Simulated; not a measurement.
A set of 12 reactions (redistribution), with CCSD(T)/CBS values in kJ/mol:

| reaction | ΔE |
| --- | --- |
| `[CH3][Cd][O]C(C)(C)C` + `[SH][Ge][Cl]` → `[CH3][Cd][SH]` + `CC(C)(C)[O][Ge][Cl]` | -79.1 |
| `C[CH2][AlH][SH]` + `NC[S][GeH3]` → `C[CH2][AlH][CH2]N` + `S[S][GeH3]` | 149.9 |
| `F[SiH]1[SiH2][Se]1` + `C#[C][GeH2][SiH3]` → `[SiH2]1[SiH2][Se]1` + `FC#[C][GeH2][SiH3]` | 263.7 |
| `C[CH2][InH][F]` + `[F][Al]([F])[I]` → `[F][InH][I]` + `C[CH2][Al]([F])[F]` | -16.2 |
| `FC(Cl)[TeH]` + `CBC(O)F` → `OC(F)[TeH]` + `CBC(F)Cl` | -34.6 |
| `B[SiH](B)CF` + `N/C=[CH]/[SnH3]` → `B[SiH2]CF` + `B/C(N)=[CH]/[SnH3]` | -39.9 |
| `CC[O][GaH2]` + `[Cl][Zn][Cl]` → `[Cl][GaH2]` + `CC[O][Zn][Cl]` | 36.1 |
| `N[SiH2]B(F)F` + `FCS[SiH3]` → `N[SiH2]CS[SiH3]` + `FB(F)F` | -256.0 |
| `OBC[SiH3]` + `[F][GeH]1[CH2][NH]1` → `[SiH3][GeH]1[CH2][NH]1` + `OBCF` | 129.5 |
| `BOB(N)Cl` + `[SiH3]C1=C[SiH2]O1` → `BC1=C[SiH2]O1` + `NB(Cl)O[SiH3]` | 17.9 |
| `[K][Br]` + `O[Si]F` → `[F][K]` + `O[Si]Br` | 140.9 |
| `[SiH3]N[SiH2]Br` + `S[CH2][GeH2][Cl]` → `[Cl][GeH2][SiH2]Br` + `[SiH3]NCS` | 126.3 |

Calculated with an electronic-structure code (gas phase, PBE0-D4/def2-TZVP geometries, no zero-point term in ΔE). CBS: MP2 limit from def2 TZ/QZ plus the TZ coupled-cluster correction, frozen cores. This one scheme is used for every species. Double bonds are as drawn, so ΔE can hold a change between cis and trans. DFT in def2-TZVPP. B3LYP here is the variant with VWN-RPA as its local correlation; programs differ in this. def2 core potentials past Kr. For Br, Cd, Ga, Ge, I, In, K, Se, Sn, Te outer-core shells are correlated without core-valence functions, which leaves a few kJ/mol of doubt a bond. Scalar relativity is left out up to krypton. One conformer a species, not always the lowest. Close contacts that the SMILES don't draw, and that count in the energies: Cl···B 2.39 Å in `CBC(F)Cl`.

Give the mean, mean absolute and largest difference (level minus CCSD(T)/CBS, kJ/mol) for: PBE-D4, r2SCAN-D4, PBE0-D4, B3LYP-D4, ωB97X-V, ωB97M-V, r2SCAN, PBE0, B3LYP, SCS-MP2/def2-TZVPP, CCSD/def2-TZVPP, HF/def2-QZVPP, MP2/CBS(def2), CCSD/CBS(def2). (Best estimate.)

The calculation gave: 
| level | mean | mean absolute | largest |
| --- | --- | --- | --- |
| PBE-D4 | -5.8 | 14.7 | -31.4 |
| r2SCAN-D4 | -2.0 | 6.0 | -15.2 |
| PBE0-D4 | -4.1 | 8.7 | -25.8 |
| B3LYP-D4 | -3.7 | 6.2 | -13.7 |
| ωB97X-V | -0.3 | 6.4 | -17.5 |
| ωB97M-V | -0.9 | 4.7 | -11.9 |
| r2SCAN | -1.8 | 6.3 | -15.4 |
| PBE0 | -3.7 | 9.7 | -26.5 |
| B3LYP | -3.1 | 8.3 | 20.7 |
| SCS-MP2/def2-TZVPP | 1.6 | 4.7 | 14.8 |
| CCSD/def2-TZVPP | 1.6 | 3.9 | 21.1 |
| HF/def2-QZVPP | 2.6 | 10.1 | 45.7 |
| MP2/CBS(def2) | 0.4 | 6.0 | -16.0 |
| CCSD/CBS(def2) | 0.6 | 1.9 | 5.1 |

The largest T1 diagnostic in the set is 0.015, for `CC[O][Zn][Cl]` (customary mark 0.02).

CCSD(T)/CBS is a level of theory with its own doubt, and the functionals carry their triple-zeta basis error, so these figures describe this set and don't rank the functionals.

Wall-clock times of runs on species here (2 to 19 atoms): PBE-D4/def2-TZVPP single point (48 runs), 0.4 to 16 s each on 2 to 4 threads, plus one NVIDIA H100 GPU for 4 of the runs; wB97X-V/def2-TZVPP single point (48 runs), 0.75 to 35 s each on 2 to 4 threads, plus one NVIDIA H100 GPU for 4 of the runs; CCSD(T)/def2-QZVPP single point (5 runs), 2.8 to 14 s each on 2 to 4 threads, plus one NVIDIA H100 GPU for one of the runs; PBE0-D4/def2-TZVP vibrational analysis (38 runs), 3.5 s to 9.3 min each on 2 to 4 threads, plus one NVIDIA H100 GPU for one of the runs. They ran on various AMD EPYC, Arm Neoverse and Intel Xeon processors (where recorded). Some hosts and some GPUs were shared, so the times are rough. The program was a development build.
